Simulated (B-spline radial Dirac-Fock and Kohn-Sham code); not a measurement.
## Satellites and hypersatellites of the K lines of Sg³⁷⁺

System: seaborgium as Sg³⁷⁺, [Xe] 4f14 5d1 (predicted ground configuration).

Input of the calculation (task.json; shells as n, l, electrons):

```json
{"items": [{
  "Z": 106,
  "q": 37,
  "cfg": [[1, 0, 2], [2, 0, 2], [2, 1, 6], [3, 0, 2], [3, 1, 6], [3, 2, 10], [4, 0, 2], [4, 1, 6], [4, 2, 10], [4, 3, 14], [5, 0, 2], [5, 1, 6], [5, 2, 1]],
  "A": 269,
  "rrms": 5.9666,
  "do": ["binding", "quiet", "double"]
}]}
```

Command: `python xray_run.py task.json out`

Method: ΔSCF Dirac-Fock with Breit, self-energy and vacuum polarisation, finite nucleus, configuration average. Computed with a B-spline atomic structure program. Each two-hole energy is an average over J within one jj subconfiguration, not an observable level; in light atoms, where LS coupling holds, the j-resolved values are not observed lines, and for a K spectator the Kα1 hypersatellite is nearly forbidden. No correlation.

Lines without a spectator: Kα2 (K-L2) 132949.4 eV, Kα1 (K-L3) 140819.8 eV, Kβ3 (K-M2) 156502.7 eV, Kβ1 (K-M3) 158401.5 eV. Shifts in eV with one spectator hole (a dash: not computed, or left out as unreliable):

```
spectator hole      Kα2      Kα1      Kβ3      Kβ1
        K (1s)  +1846.2  +2180.0  +2457.6  +2539.5
    L2 (2p1/2)   +288.0   +452.3        –   +715.4
    L3 (2p3/2)   +118.5   +165.6   +360.1        –
    M2 (3p1/2)        –    +82.5   +126.8   +154.6
    M3 (3p3/2)   +22.11        –    +72.7    +80.6
    M4 (3d3/2)    +5.04    +5.07        –        –
    M5 (3d5/2)    -1.43    +6.04        –        –
```
